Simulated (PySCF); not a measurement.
Species: C₃H₁₁FSi₂.
Numbering: `[F:1][CH2:2][C@@H:3]([SiH3:4])[CH2:5][SiH3:6]` (hydrogens: H7, H8 on C2; H9 on C3; H10, H11, H12 on Si4; H13, H14 on C5; H15, H16, H17 on Si6)

Computed, not measured: PBE0-D3(BJ)/def2-SVP geometry optimisation, gas phase in PySCF 2.14.0.

Problem. What internal coordinates does the optimisation give?

Solution. 
```tsv
bond	length (Å)	order
F1–C2	1.381	single
C2–C3	1.511	single
C3–Si4	1.901	single
C3–C5	1.536	single
C5–Si6	1.902	single
C2–H7	1.103	single
C2–H8	1.105	single
C3–H9	1.107	single
Si4–H10, Si4–H11, Si4–H12	1.495	single
C5–H13	1.106	single
C5–H14	1.104	single
Si6–H15, Si6–H16, Si6–H17	1.495	single
```

Bonds in one row agree within 0.01 Å and their mean is given. Orders are formal, as drawn. A selection of angles:
```tsv
angle	degrees
F1–C2–C3	110.4
F1–C2–H7	107.6
F1–C2–H8	107.8
C3–C2–H7	111.4
C3–C2–H8	111.1
H7–C2–H8	108.4
C2–C3–Si4	111.4
C2–C3–C5	113.4
C2–C3–H9	107.0
Si4–C3–C5	110.4
Si4–C3–H9	105.1
C5–C3–H9	109.1
C3–Si4–H10	108.6
C3–Si4–H11	111.1
H10–Si4–H11	109.3
C3–C5–Si6	117.7
C3–C5–H13	110.5
C3–C5–H14	109.6
Si6–C5–H13	107.4
Si6–C5–H14	105.4
H13–C5–H14	105.4
C5–Si6–H15	106.9
C5–Si6–H16	113.1
C5–Si6–H17	110.7
H15–Si6–H16	107.6
H16–Si6–H17	110.1
```

Torsions: F1–C2–C3–Si4 172° (antiperiplanar); C2–C3–C5–Si6 58° (synclinal).

The C–C distances run from 1.511 Å (C2–C3, drawn single) to 1.536 Å (C3–C5, drawn single), a spread of 0.025 Å. Si4 (SiH3 silicon) is tetrahedral (angles from 108.6° to 111.1°). Si6 (SiH3 silicon) is distorted tetrahedral (angles from 106.9° to 113.1°). Of the pairs four or more bonds apart, F1···Si6 is among the closest relative to their van der Waals radii: 2.93 Å, 82 % of the sum of Bondi's values.

Point group: C1 (no symmetry element, even within 0.4 Å). PBE0-D3(BJ)/def2-SVP frequencies: not computed here. One conformer, not necessarily the lowest.

Run time: the PBE0-D3(BJ)/def2-SVP geometry optimisation behind this (17 atoms in its input) needed 56 s of wall time on one thread (processor not recorded).
